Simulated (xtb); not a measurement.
HClSi, triplet, from a rough starting geometry (the spin is typed, not shown lowest).

The xtb input:
```
$ xtb mol.xyz --gfn 2 --uhf 2 --opt vtight --json

# file mol.xyz
3

Si     0.12962183    -0.07576357     0.79673491
H      1.20062211    -0.27946032    -0.26456959
Cl    -1.37727974     0.33062885    -0.49803170
```

**Question.** What does this run give for the dipole moment, total energy at the end of the optimisation?

**Answer.** 
* **dipole moment**: 1.18 D
* **total energy at the end of the optimisation**: -6.699459 Ha
